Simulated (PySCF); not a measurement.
These compounds are isomers of formula C₅H₇ClN₂Si.

A. `ClC[SiH2]c1cnccn1`
B. `C=N[Si](Cl)(C#CC)N=C`
C. `InChI=1S/C5H7ClN2Si/c6-3-9-5-1-2-7-4-8-5/h1-2,4H,3,9H2`
D. `C1(Cl)=C(C=C)N([SiH3])C=N1`
E. `InChI=1S/C5H7ClN2Si/c6-5-2-1-4(8-9)3-7-5/h1-3,8H,9H3`
F. `ClC[SiH2]c1ncccn1`

Spectrum 1. $^{1}$H NMR (500 MHz, computed): δ 8.01 (s, 1H), 7.30 (d, 1H), 7.02 (d, 1H), 4.81 (s, 3H), 3.15 (br s, 1H). $^{13}$C{$^{1}$H} NMR (computed): δ 150.9 (C), 146.4 (C), 142.1 (CH), 129.4 (CH), 124.8 (CH).

Spectrum 2. $^{1}$H NMR (500 MHz, computed): δ 9.55 (s, 1H), 8.97 (d, 1H), 7.58 (d, 1H), 4.80 (t, 2H), 3.70 (t, 2H). $^{13}$C{$^{1}$H} NMR (computed): δ 177.2 (C), 164.4 (CH), 161.3 (CH), 134.5 (CH), 29.3 (CH2).

Spectrum 3. $^{1}$H NMR (500 MHz, computed): δ 9.03 (s, 1H), 8.86 (m, 1H), 8.80 (m, 1H), 4.86 (t, 2H), 3.64 (t, 2H). $^{13}$C{$^{1}$H} NMR (computed): δ 162.6 (C), 157.4 (CH), 151.2 (CH), 150.7 (CH), 29.3 (CH2).

Spectrum 4. $^{1}$H NMR (500 MHz, computed): δ 9.01 (d, 2H), 7.26 (t, 1H), 4.78 (t, 2H), 3.56 (t, 2H). $^{13}$C{$^{1}$H} NMR (computed): δ 182.3 (C), 161.5 (CH), 126.0 (CH), 29.7 (CH2).

Spectrum 5. $^{1}$H NMR (500 MHz, computed): δ 7.01 (s, 1H), 6.88 (m, 1H), 6.78 (m, 1H), 5.70 (m, 1H), 5.03 (s, 3H). $^{13}$C{$^{1}$H} NMR (computed): δ 143.8 (C), 141.4 (CH), 133.1 (C), 128.4 (CH), 121.9 (CH2).

Spectrum 6. $^{1}$H NMR (500 MHz, computed): δ 8.78 (m, 2H), 8.62 (m, 2H), 2.09 (s, 3H). $^{13}$C{$^{1}$H} NMR (computed): δ 174.4 (CH2), 113.0 (C), 81.9 (C), 5.6 (CH3).

Level of theory: geometry: GFN2-xTB, GIAO PBE0/pcSseg-1 shieldings, in PySCF 2.14.0 with density-fitted response routines (one averaged value for each set of equivalent atoms, no solvent model, non-relativistic Hamiltonian, one computed conformer).

Referencing at the same level of theory: $^{1}$H (σref 31.72), $^{13}$C (σref 186.93) vs TMS. Where no couplings were computed, multiplicities follow the n + 1 count of equivalent neighbours, and m marks all less simple cases (inequivalent or close neighbours, rings, F or P nearby). Shifts are as computed. Against solution values, carbons near 30 ppm lie about +3 ppm off and those near 130 ppm about +5 ppm; carbons on Cl a further +6 ppm. Of 1309 compounds with measured shifts, 239 miss one by over three times the rms of a fit or turn the order of signals round; such compounds aren't used in these exercises. Carbons bonded to Cl come out too deshielded. OH and NH positions are gas-phase values without hydrogen bonding to other molecules.

**Question.** Match each spectrum to its structure.

**Answer.** 1–E, 2–C, 3–A, 4–F, 5–D, 6–B.

- Spectrum 1 (E): 5 $^{13}$C signals; δC 146.4 is an aromatic carbon bearing nitrogen; δC 142.1 is an aromatic CH next to a ring nitrogen.
- Spectrum 2 (C): 5 $^{13}$C signals; δC 161.3 is an aromatic CH next to a ring nitrogen; δC 134.5 is an aromatic CH.
- Spectrum 3 (A): 5 $^{13}$C signals; δC 157.4 is an aromatic CH next to a ring nitrogen; δC 151.2 is an aromatic CH next to a ring nitrogen.
- Spectrum 4 (F): 4 $^{13}$C signals; δC 161.5 is an aromatic CH next to a ring nitrogen; δC 126.0 is an aromatic CH.
- Spectrum 5 (D): 5 $^{13}$C signals; δC 128.4 is an alkene CH; δC 121.9 is a terminal =CH2 carbon.
- Spectrum 6 (B): 4 $^{13}$C signals; δC 81.9 is an alkyne carbon; δC 5.6 is a propargylic methyl carbon.

Time and hardware: 6 timed runs behind this (PBE0/pcSseg-1 NMR shielding; inputs of 16 atoms) took 35 to 79 s of wall time each (median 66 s), on one thread of Arm Neoverse N1 or Arm Neoverse V1. The hosts were shared with other jobs.
